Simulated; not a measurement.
Reaction (substitution at a C–C bond): `CCC[O][AlH2]` + HCl → `[AlH2][O]CCCl` + CH₄

Isolated molecules relaxed with PBE0-D4/def2-TZVP; ΔE leaves out vibrations. CCSD(T)/CBS is the MP2 limit (def2-TZVPP, def2-QZVPP) plus CCSD(T) − MP2 in def2-TZVPP, frozen cores. This one scheme is used for every species. DFT in def2-TZVPP. Each species was taken in one conformer, which may not be the lowest.

```
         level  ΔE (kJ/mol)
      PBE-QIDH         11.6
MP2/def2-TZVPP         12.0
```

(1) What does CCSD(T)/CBS give? (Estimate.)

Largest T1 diagnostic among the species: 0.011.

Answers

(1) Computed: +10.8 kJ/mol. The listed levels differ from it by 0.8, 1.2 kJ/mol.

Leaving LDA and LC-ωPBE aside and taking each functional with its dispersion term where it has one, the values, not all of them listed here, spread over 7.9 kJ/mol, from BLYP-D4 to PBE-QIDH. LDA lies +8.0 kJ/mol from PBE without D4. From BLYP to BHLYP (50 % exact exchange), in def2-TZVPP and without D4, ΔE moves by +6.0 kJ/mol. At CCSD(T), def2-SVP lies +10.0 kJ/mol from the extrapolated value and def2-TZVPP +2.4 kJ/mol.

CCSD(T)/CBS has its own doubt, a few kJ/mol and more with outer-core shells, so smaller differences from it don't rank the levels.

Wall times of runs on species here (2 to 14 atoms): BLYP-D4/def2-TZVPP single point (4 runs), 0.2 to 2.6 s each; CCSD(T)/def2-TZVPP single point (4 runs), 0.25 s to 5.2 min each. They ran on 2 to 4 threads of Arm Neoverse V1 (where recorded). Some hosts were shared, and the program was a development build.
